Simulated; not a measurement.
`C=CC(C=C)=CC` + H–F → `C=CF` + `C=C/C=C/C`  (substitution at a C–C bond)

Calculated with an electronic-structure code (gas phase, PBE0-D4/def2-TZVP geometries, no zero-point term in ΔE). CCSD(T)/CBS adds triple-zeta CCSD(T) − MP2 to the extrapolated MP2 energy (def2 sets, frozen cores). This one scheme is used for every species. Functionals use def2-TZVPP. HSE06 is defined as in plane-wave codes. Each species was taken in one conformer, which may not be the lowest.

**Question.** Is it downhill or uphill in electronic energy at CCSD(T)/CBS, and by how much? (An estimate is asked.)

**Answer.** The calculation gave: Uphill: ΔE = +12.4 kcal/mol.

**Question.** What do these levels give: PBE-D4, BLYP-D4, B97M-V, PBE0-D4, r2SCAN0-D4, ωB97X-V, HSE06, CAM-B3LYP, LC-ωPBE, MP2/def2-TZVPP, CCSD/def2-TZVPP, CCSD(T)/def2-TZVPP? (Estimate.)

**Answer.** The program gave: PBE-D4 8.7, BLYP-D4 7.8, B97M-V 7.3, PBE0-D4 9.7, r2SCAN0-D4 9.0, ωB97X-V 7.5, HSE06 7.5, CAM-B3LYP 4.7, LC-ωPBE 6.7, MP2/def2-TZVPP 14.9, CCSD/def2-TZVPP 10.0, CCSD(T)/def2-TZVPP 11.3 kcal/mol.

Largest T1 diagnostic among the species: 0.012.

The D4 term adds +4.1 kcal/mol with B3LYP and +2.3 kcal/mol with PBE0; it sums over pairs of atoms, weighted by their polarisabilities, and B3LYP, whose exchange is more repulsive, gets the larger term. In def2-TZVPP, CCSD(T) changes the Hartree–Fock value by +8.8 kcal/mol (the triples alone add +1.3 kcal/mol) and MP2 changes it by +12.4 kcal/mol.

B3LYP here is the variant with VWN-RPA as its local correlation; programs differ in this.

Wall-clock times of runs on species here (2 to 17 atoms): BLYP-D4/def2-TZVPP single point (4 runs), 0.15 to 2.2 s each on 2 to 4 threads, plus one NVIDIA H100 GPU for one of the runs; PBE0-D4/def2-TZVP vibrational analysis (3 runs), 1.2 s to 2.5 min each on 2 to 4 threads. The processor was AMD EPYC 7R13 (where recorded). Some hosts and some GPUs were shared with other jobs. The program was a development build.
